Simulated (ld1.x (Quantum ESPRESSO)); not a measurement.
**erbium (Er) PAW: all-electron and pseudo phase curves**

erbium, PAW, made with ld1.x (Quantum ESPRESSO) 7.5 (LDA (PZ), scalar-relativistic). Core [Kr] 4d10, reference 4f12 5s2 5p6 5d1 6s1 6p0. Waves: 5s (bound): rcut 1.60, rcutus 1.85 bohr; 6s (bound): rcut 1.60, rcutus 1.85 bohr; 5p (bound): rcut 2.00, rcutus 2.15 bohr; 6p (bound, empty): rcut 2.00, rcutus 2.15 bohr; 5d (bound): rcut 1.75, rcutus 2.25 bohr; 5d channel at 2.1 Ry: rcut 1.75, rcutus 2.25 bohr; 4f (bound): rcut 0.65, rcutus 0.75 bohr; 4f channel at 3.9 Ry: rcut 0.65, rcutus 0.75 bohr. Local part: all-electron potential smoothed inside 0.65 bohr (lloc = -1). Core correction: a·sin(br)/r model core inside 0.35 bohr. Augmentation charge: GAUSS, radius 0.50 bohr.

The phase is arctan(r·u′/u) with u = r·R(r), unwrapped; energies in Ry, scanned from -6 to 5 Ry. A pole is an energy at which the radial function vanishes at the test radius. The pseudo phase is shifted by a multiple of π to meet the all-electron one at the reference energy, and phase errors are pseudo minus all-electron; the curves can meet again beyond the range given. Levels narrower than the energy grid can be missing from the lists of poles.

Task: For each channel, where are the poles, and over which energies does the pseudopotential scatter like the atom?

Result:

```csv
channel,radius (bohr),reference energy (Ry),"poles, all-electron","poles, pseudo",unbroken range about the reference energy with phases within 0.05 rad,phase error 1 Ry above the reference energy (rad)
s,2.46,-0.29,"-3.62, 4.69","-3.62, 4.75",the whole range,+0.000
p,2.46,-0.09,-1.50,-1.50,below 1.7,+0.004
d,2.46,-0.07,1.49,1.49,below 4.6,+0.000
f,2.46,-0.21,-0.14,-0.14,the whole range,+0.000
```

The ghost test of this file was not conclusive. Its overlap operator is not positive definite in a basis up to 400 Ry (lowest eigenvalue s -1.25, p -0.27, d -246.68), so the file is unfit for use: the generalised eigenproblem breaks down once the basis is large enough, and its test numbers describe a broken file.

Phases in the d channel:

```csv
E (Ry),all-electron,pseudo
-6.00,1.401,1.401
-5.48,1.392,1.393
-4.96,1.383,1.383
-4.44,1.371,1.371
-3.92,1.357,1.357
-3.40,1.339,1.339
-2.88,1.315,1.315
-2.36,1.283,1.283
-1.84,1.235,1.235
-1.32,1.153,1.153
-0.80,0.979,0.979
-0.28,0.411,0.410
0.24,-0.890,-0.891
0.76,-1.366,-1.366
1.28,-1.530,-1.530
1.80,-1.620,-1.620
2.32,-1.690,-1.690
2.84,-1.758,-1.758
3.36,-1.843,-1.843
3.88,-1.979,-1.975
4.40,-2.265,-2.243
4.92,-3.029,-2.913
```

The calculation behind this took 1.4 s on one thread (processor not recorded).
